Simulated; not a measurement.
Cost and result up the ladder for C13H30Si13, a nanocrystal cut from zinc blende SiC (hydrogen-capped) (56 atoms). The state is a singlet with charge 0. Geometry: PBE-D4/def2-SVP.

Cartesian coordinates in Å:
```
Si 0.2827 -1.6811 -1.6601
Si 2.1882 -2.3342 0.7182
Si 3.3168 -0.9811 -1.8696
Si 1.2054 1.2998 -1.5873
Si 3.1138 0.6560 0.7913
Si -0.8501 -3.0336 0.9094
Si -2.7542 -2.3788 -1.4883
Si -1.8308 0.6009 -1.3964
Si -2.9697 -0.7448 1.1738
Si 0.0719 -0.0460 0.9736
Si 0.9989 2.9396 1.0553
Si -2.0463 2.2383 1.2468
Si -0.9091 3.5819 -1.3426
C 2.0461 -2.2063 -1.1748
C -1.0041 -2.9086 -0.9829
C 0.9077 -3.5678 1.3726
C -0.0689 0.0441 -0.9327
C 1.8379 -0.6036 1.4203
C 2.9505 0.7153 -1.1034
C 0.8273 3.0078 -0.8384
C 2.7447 2.3666 1.5175
C -1.2077 -1.3048 1.6119
C -3.0756 -0.6722 -0.7246
C -2.1485 2.3229 -0.6514
C -3.2994 0.9749 1.8974
C -0.2821 1.6854 1.6850
H 0.1746 -1.6228 -3.1661
H 3.5834 -2.7729 1.0992
H 3.2153 -0.9129 -3.3741
H 4.7185 -1.4234 -1.5242
H 1.1042 1.3799 -3.0928
H 4.5076 0.2128 1.1722
H -1.8588 -4.0254 1.4414
H -2.8714 -2.3137 -2.9918
H -3.7713 -3.3781 -0.9919
H -1.9547 0.6759 -2.9005
H -3.9746 -1.7405 1.7057
H 0.7192 4.3027 1.6448
H -2.3207 3.6026 1.8363
H -1.0220 3.6615 -2.8458
H -1.1910 4.9577 -0.7881
H 2.2413 -3.2100 -1.6175
H -0.7934 -3.9087 -1.4264
H 1.1143 -4.5785 0.9573
H 0.9952 -3.6453 2.4786
H 1.9093 -0.6529 2.5319
H 3.6844 1.4519 -1.5035
H 1.5719 3.7329 -1.2398
H 3.4916 3.1014 1.1447
H 2.8456 2.3319 2.6246
H -1.1177 -1.3496 2.7223
H -4.0990 -0.3401 -1.0139
H -3.1765 2.6400 -0.9410
H -4.3301 1.3004 1.6358
H -3.2431 0.9304 3.0072
H -0.1978 1.6220 2.7949
```

The program on 2 threads of AMD EPYC 7R13 on a shared host and a share (18 GiB) of an NVIDIA H100 80GB HBM3. Times are rough, and most runs start from the orbitals of an earlier one. PBE0-D4/def2-SVP serves as the yardstick here, not as an exact answer. Differences are given only for rows in sets of like size (and for xTB, whose basis is part of the method), since another set adds its own error. Binding counts from free atoms at the same level (Si triplet, C triplet, H doublet; other spins of the atoms weren't run), without zero-point energy or a counterpoise term.

B3LYP takes the VWN-RPA correlation. HSE06 is defined as in plane-wave codes, on full-range PBE exchange. Correlated methods freeze 78 core orbitals. The rows differ in basis, and correlated rows in double-zeta sets carry the largest basis error. Single mean-field runs in def2-SVP, def2-mTZVP are fitted with def2-universal-jkfit.

Correlated methods converge slowly with the basis, most of all in double-zeta sets.

```tsv
level	functions	wall time
r2SCAN-D4/def2-SVP	566	8.5 s
HF/6-31G	346	9.5 s
HSE06-D4/def2-SVP	566	9.5 s
HF/def2-SVP	566	10 s
B3LYP-D4/6-31G	346	11 s
PBE0-D4/def2-SVP	566	12 s
r2SCAN-D4/def2-mTZVP	623	13 s
PBE-D4/def2-SVP (with forces)	566	14 s
r2SCANh-D4/def2-SVP (with forces)	566	14 s
MP2/def2-SVP	566	16 s
```

(1) Estimate what each level gives for the binding energy per atom (eV).

## Answers

(1) 
```tsv
level	binding energy per atom (eV)	difference from PBE0-D4/def2-SVP (eV)
r2SCAN-D4/def2-SVP	4.27	-0.03
HF/6-31G	2.81	–
HSE06-D4/def2-SVP	4.29	0.00
HF/def2-SVP	3.18	-1.11
B3LYP-D4/6-31G	3.95	–
PBE0-D4/def2-SVP	4.29	0.00
r2SCAN-D4/def2-mTZVP	4.20	–
PBE-D4/def2-SVP (with forces)	4.31	0.02
r2SCANh-D4/def2-SVP (with forces)	4.26	-0.04
MP2/def2-SVP	4.07	-0.23
```
